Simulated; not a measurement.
Problem. Mt I, 109 electrons, occupied as [Rn] 5f14 6d6.5 7s2 7d0.5 (fractional occupations, a model configuration). Calculated with a radial shooting solver on a logarithmic mesh with Libxc functionals: non-relativistic Kohn-Sham, LDA (Slater exchange, Perdew-Wang correlation), spin-polarised, spherical densities, point nucleus; open shells are filled with parallel spins first (spin-orbit coupling, left out, can overturn this in heavy ions); relativity is left out, which matters for an element this heavy. Some entries of the table are withheld. Estimate them.

orbital  occ.  eigenvalue (eV)  <r^2> (bohr^2)
1s up       1        -142790.8       0.0002566
1s down     1        -142790.8       0.0002566
2s up       1        -25642.61        0.003890
2s down     1        -25642.47        0.003890
2p up       3        -24954.12        0.002843
2p down     3        -24954.01        0.002843
3s up       1        -6842.866         0.02285
3s down     1        -6842.800         0.02285
3p up       3        -6491.935         0.02067
3p down     3        -6491.874         0.02067
3d up       5        -5833.764         0.01539
3d down     5        -5833.677         0.01539
4s up       1        -1896.993         0.09694
4s down     1        -1896.896         0.09693
4p up       3        -1725.166         0.09563
4p down     3        -1725.066         0.09563
4d up       5        -1401.616         0.09114
4d down     5        -1401.502         0.09114
4f up       7        -945.7671         0.07825
4f down     7        -945.6611         0.07825
5s up       1        -450.4509          0.3733
5s down     1        -450.2470          0.3732
5p up       3        -376.4079          0.3945
5p down     3        -376.1982          0.3944
5d up       5        -242.2541          0.4498
5d down     5        -242.0143          0.4493
5f up       7         -73.1389          0.6382
5f down     7         -72.7343          0.6340
6s up       1         -72.3398           1.713
6s down     1         -70.8359           1.701
6p up       3         -48.9998           2.060
6p down     3         -47.3402           2.050
6d up       5         -13.7187           3.788
6d down   1.5         -11.9756           3.927
7s up       1          -7.4538             (1)
7s down     1          -6.7613             (2)
7p up       0              (3)           20.43
7p down     0              (4)           22.20
7d up     0.5              (5)           189.2
7d down     0              (6)           215.9
6f up       0          -0.0318           540.8

Solution. 
(1) 7s up <r^2> (bohr^2): 12.18
(2) 7s down <r^2> (bohr^2): 13.08
(3) 7p up eigenvalue (eV): -3.5018
(4) 7p down eigenvalue (eV): -3.1332
(5) 7d up eigenvalue (eV): -0.4718
(6) 7d down eigenvalue (eV): -0.3682

Timing: the calculation behind this took 0.24 s of wall time on one thread (processor not recorded).
